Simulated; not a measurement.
Molecular dynamics of Cl₂GeH₄S

Input:

```yaml
crystal:
  periodic: [false, false, false]
  atoms:
    - { symbol: Ge, position_ang: [0.313626, 0.177951, -0.019116] }
    - { symbol: H, position_ang: [-0.367335, 0.185001, 1.675761] }
    - { symbol: Cl, position_ang: [2.3142, -0.464109, -0.593986] }
    - { symbol: Cl, position_ang: [-0.814999, 1.455719, -1.340731] }
    - { symbol: H, position_ang: [-0.418986, -1.175372, -0.167456] }
    - { symbol: S, position_ang: [1.206897, 2.201126, 1.178717] }
    - { symbol: H, position_ang: [2.240261, 1.522804, 1.72912] }
    - { symbol: H, position_ang: [0.135538, 1.056279, 1.784092] }
basis:
  gaussian: { orbitals: def2-SVP }
hamiltonian:
  xc: pbe0
  dispersion: d4
md:
  timestep: 0.5
  n_steps: 200
  ensemble: nve
  temperature: 100.0
  initial_velocities: maxwell_boltzmann
  seed: 10028
```

Launched with:

```bash
$ dft run input.yaml --threads 2 --pin off --max-ram 3072MiB --backend cpu --events-out ev --progress --plain --runs-dir out
```

It starts at the highest image of a converged band. Of that band: Neighbouring images differ by up to 2.0 eV, so the band resolves the path poorly. A vibrational analysis at the climbing image gives one clearly imaginary mode, 1414i cm⁻¹: a first-order saddle point.

Output, in part (step lines, the closing report, with atoms numbered from 0):

```
md step     0: t =     0.00 fs  T =   100.0 K  F+E_penalty+E_count = -92426.68883046 eV  E_kin = 0.077556 eV  conserved = -92426.61127446 eV  (25 SCF iters)
md step     1: t =     0.50 fs  T =    99.3 K  F+E_penalty+E_count = -92426.68825273 eV  E_kin = 0.076982 eV  conserved = -92426.61127051 eV  (26 SCF iters)
md step     2: t =     1.00 fs  T =    97.7 K  F+E_penalty+E_count = -92426.68706149 eV  E_kin = 0.075807 eV  conserved = -92426.61125430 eV  (26 SCF iters)
md step     3: t =     1.50 fs  T =    95.8 K  F+E_penalty+E_count = -92426.68551958 eV  E_kin = 0.074291 eV  conserved = -92426.61122887 eV  (26 SCF iters)
md step     4: t =     2.00 fs  T =    93.9 K  F+E_penalty+E_count = -92426.68403814 eV  E_kin = 0.072840 eV  conserved = -92426.61119789 eV  (26 SCF iters)
md step     5: t =     2.50 fs  T =    92.8 K  F+E_penalty+E_count = -92426.68311418 eV  E_kin = 0.071948 eV  conserved = -92426.61116604 eV  (26 SCF iters)
md step     6: t =     3.00 fs  T =    93.0 K  F+E_penalty+E_count = -92426.68326032 eV  E_kin = 0.072123 eV  conserved = -92426.61113684 eV  (26 SCF iters)
md step     7: t =     3.50 fs  T =    95.2 K  F+E_penalty+E_count = -92426.68495149 eV  E_kin = 0.073840 eV  conserved = -92426.61111154 eV  (26 SCF iters)
[... lines left out ...]
Total energy: -92428.18082447 eV, -3396.6729952283 hartree
Atom 0 at     0.002994    -0.488849    -0.390923 Å, force    -0.720135    -1.201473     0.010578 eV/Å
Atom 1 at    -0.792829    -1.143527     0.901162 Å, force     0.996047     0.881399    -1.189626 eV/Å
Atom 2 at     2.082377    -0.119684    -0.420107 Å, force     1.343504    -0.239055     0.874540 eV/Å
Atom 3 at    -0.524644     1.430820    -1.073667 Å, force    -1.070779     1.239547     0.099411 eV/Å
Atom 4 at    -0.025809    -1.203040    -1.741897 Å, force    -0.530638    -0.651602     0.221012 eV/Å
Atom 5 at     1.793028     3.321217     1.644823 Å, force     0.033920     0.430108     0.551262 eV/Å
Atom 6 at     2.734961     2.382593     1.777406 Å, force     0.289599    -0.209318     0.106680 eV/Å
Atom 7 at     1.354587     2.735611     0.542710 Å, force    -0.341520    -0.249606    -0.673858 eV/Å
Dipole moment:    -0.254907    -0.681919    -0.000456 e Å
```

The steps, from the saved trajectory:

```json
{"time (fs)": "0.0", "T (K)": "100", "potential energy less start (eV)": "0.000", "conserved less start (meV/atom)": "0.00"}
{"time (fs)": "3.0", "T (K)": "93", "potential energy less start (eV)": "0.006", "conserved less start (meV/atom)": "0.02"}
{"time (fs)": "6.0", "T (K)": "155", "potential energy less start (eV)": "-0.042", "conserved less start (meV/atom)": "0.04"}
{"time (fs)": "9.0", "T (K)": "433", "potential energy less start (eV)": "-0.258", "conserved less start (meV/atom)": "0.02"}
{"time (fs)": "12.0", "T (K)": "779", "potential energy less start (eV)": "-0.527", "conserved less start (meV/atom)": "-0.10"}
{"time (fs)": "15.0", "T (K)": "1076", "potential energy less start (eV)": "-0.758", "conserved less start (meV/atom)": "-0.12"}
{"time (fs)": "18.0", "T (K)": "1355", "potential energy less start (eV)": "-0.975", "conserved less start (meV/atom)": "-0.14"}
{"time (fs)": "21.0", "T (K)": "1443", "potential energy less start (eV)": "-1.042", "conserved less start (meV/atom)": "-0.04"}
{"time (fs)": "24.0", "T (K)": "1574", "potential energy less start (eV)": "-1.144", "conserved less start (meV/atom)": "-0.12"}
{"time (fs)": "27.0", "T (K)": "1645", "potential energy less start (eV)": "-1.198", "conserved less start (meV/atom)": "-0.03"}
{"time (fs)": "30.0", "T (K)": "1590", "potential energy less start (eV)": "-1.156", "conserved less start (meV/atom)": "-0.10"}
{"time (fs)": "33.0", "T (K)": "1581", "potential energy less start (eV)": "-1.148", "conserved less start (meV/atom)": "0.01"}
{"time (fs)": "36.0", "T (K)": "1999", "potential energy less start (eV)": "-1.475", "conserved less start (meV/atom)": "-0.23"}
{"time (fs)": "39.0", "T (K)": "1886", "potential energy less start (eV)": "-1.384", "conserved less start (meV/atom)": "0.14"}
{"time (fs)": "42.0", "T (K)": "2237", "potential energy less start (eV)": "-1.659", "conserved less start (meV/atom)": "-0.19"}
{"time (fs)": "45.0", "T (K)": "2156", "potential energy less start (eV)": "-1.595", "conserved less start (meV/atom)": "-0.01"}
{"time (fs)": "48.0", "T (K)": "2339", "potential energy less start (eV)": "-1.737", "conserved less start (meV/atom)": "-0.13"}
{"time (fs)": "51.0", "T (K)": "2324", "potential energy less start (eV)": "-1.725", "conserved less start (meV/atom)": "-0.02"}
{"time (fs)": "54.0", "T (K)": "2174", "potential energy less start (eV)": "-1.609", "conserved less start (meV/atom)": "-0.12"}
{"time (fs)": "57.0", "T (K)": "2025", "potential energy less start (eV)": "-1.493", "conserved less start (meV/atom)": "0.01"}
{"time (fs)": "60.0", "T (K)": "2099", "potential energy less start (eV)": "-1.552", "conserved less start (meV/atom)": "-0.19"}
{"time (fs)": "63.0", "T (K)": "1884", "potential energy less start (eV)": "-1.383", "conserved less start (meV/atom)": "0.09"}
{"time (fs)": "66.0", "T (K)": "2174", "potential energy less start (eV)": "-1.611", "conserved less start (meV/atom)": "-0.27"}
{"time (fs)": "69.0", "T (K)": "1978", "potential energy less start (eV)": "-1.456", "conserved less start (meV/atom)": "0.04"}
{"time (fs)": "72.0", "T (K)": "2168", "potential energy less start (eV)": "-1.603", "conserved less start (meV/atom)": "0.00"}
{"time (fs)": "75.0", "T (K)": "2583", "potential energy less start (eV)": "-1.928", "conserved less start (meV/atom)": "-0.22"}
{"time (fs)": "78.0", "T (K)": "2555", "potential energy less start (eV)": "-1.904", "conserved less start (meV/atom)": "-0.03"}
{"time (fs)": "81.0", "T (K)": "2527", "potential energy less start (eV)": "-1.883", "conserved less start (meV/atom)": "-0.14"}
{"time (fs)": "84.0", "T (K)": "2216", "potential energy less start (eV)": "-1.641", "conserved less start (meV/atom)": "0.02"}
{"time (fs)": "87.0", "T (K)": "2225", "potential energy less start (eV)": "-1.649", "conserved less start (meV/atom)": "-0.13"}
{"time (fs)": "90.0", "T (K)": "2194", "potential energy less start (eV)": "-1.625", "conserved less start (meV/atom)": "-0.10"}
{"time (fs)": "93.0", "T (K)": "1918", "potential energy less start (eV)": "-1.410", "conserved less start (meV/atom)": "-0.02"}
{"time (fs)": "96.0", "T (K)": "1860", "potential energy less start (eV)": "-1.365", "conserved less start (meV/atom)": "-0.06"}
{"time (fs)": "99.0", "T (K)": "2066", "potential energy less start (eV)": "-1.526", "conserved less start (meV/atom)": "-0.17"}
```

The run went to its last step. The conserved energy stayed within 0.29 meV per atom of its start (net change -0.091 meV per atom), so the integration is sound. The system heated up, since it started high on the potential surface and ran downhill. A run of 0.1 ps of so small a system gives no equilibrium averages. The orbitals stay closed-shell, which can raise the energy where a bond breaks towards radicals; this wasn't checked here.

The step under study would form Ge1–S6, H2–H8 and break Ge1–H2, S6–H8. These pairs go: Ge1–S6 2.52 → 4.68 Å, H2–H8 1.01 → 4.45 Å, Ge1–H2 1.83 → 1.65 Å, S6–H8 1.68 → 1.32 Å. In the last frame they stand as before the step (other bonds may differ from the relaxed reactants and products). It ends as Cl2GeH2 + H2S. Pairs count as bonded within 1.25 times the sum of covalent radii (0.12 Å more for H–H).

Last frame:

```xyz
8
Properties=species:S:1:pos:R:3
Ge 0.003 -0.489 -0.391
H -0.793 -1.143 0.901
Cl 2.082 -0.120 -0.420
Cl -0.525 1.431 -1.074
H -0.026 -1.203 -1.742
S 1.793 3.321 1.645
H 2.735 2.383 1.777
H 1.355 2.736 0.543
```

Time of the run: 5.7 min on 2 threads of Intel(R) Xeon(R) 6975P-C (Granite Rapids) (shared host), peak memory 0.28 GiB.
